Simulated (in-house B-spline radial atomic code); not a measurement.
Successive ionisation energies of radium; each step leads to the configuration of the next row (after the last: [Xe] 4f14 5d3/2(4)). Dirac energy differences include first-order Breit, QED and recoil terms. NIST's values go from ground level to ground level; the uncertainty of those that are theory runs from under 0.1 % in few-electron ions to several per cent in heavy many-electron ones. Computed with a B-spline radial code for spherical atoms: Dirac-Hartree-Fock, jj configuration that fills j = l - 1/2 first, finite nuclei.

A number in brackets counts the electrons of a j subshell.

```json
{"ion": "Ra11+", "configuration": "[Xe] 4f14 5d3/2(4) 5d5/2(5)", "ionisation energy (eV)": "227.8", "tabulated value (eV)": "227", "tabulated kind": "tabulated theory", "computed minus tabulated (eV)": "0.8", "highest orbital": "5d5/2", "largest mean radius (bohr)": "0.95613"}
{"ion": "Ra12+", "configuration": "[Xe] 4f14 5d3/2(4) 5d5/2(4)", "ionisation energy (eV)": "?", "tabulated value (eV)": "?", "tabulated kind": "tabulated theory", "computed minus tabulated (eV)": "?", "highest orbital": "?", "largest mean radius (bohr)": "?"}
{"ion": "Ra13+", "configuration": "[Xe] 4f14 5d3/2(4) 5d5/2(3)", "ionisation energy (eV)": "274.4", "tabulated value (eV)": "274", "tabulated kind": "tabulated theory", "computed minus tabulated (eV)": "0.4", "highest orbital": "5d5/2", "largest mean radius (bohr)": "0.92994"}
{"ion": "Ra14+", "configuration": "[Xe] 4f14 5d3/2(4) 5d5/2(2)", "ionisation energy (eV)": "?", "tabulated value (eV)": "?", "tabulated kind": "tabulated theory", "computed minus tabulated (eV)": "?", "highest orbital": "?", "largest mean radius (bohr)": "?"}
{"ion": "Ra15+", "configuration": "[Xe] 4f14 5d3/2(4) 5d5/2(1)", "ionisation energy (eV)": "322.9", "tabulated value (eV)": "324", "tabulated kind": "tabulated theory", "computed minus tabulated (eV)": "-1.1", "highest orbital": "5d5/2", "largest mean radius (bohr)": "0.90612"}
```

Task: Fill in the row of Ra12+.

Result: ionisation energy (eV): 250.9; tabulated value (eV): 250; computed minus tabulated (eV): 0.9; highest orbital: 5d5/2; largest mean radius (bohr): 0.9427.

Task: Fill in the row of Ra14+.

Result: ionisation energy (eV): 298.4; tabulated value (eV): 299; computed minus tabulated (eV): -0.6; highest orbital: 5d5/2; largest mean radius (bohr): 0.91776.

Cost: 6 timed runs behind this took 0.79 to 1.4 s of wall time each (median 1.4 s), on one thread (processor not recorded).
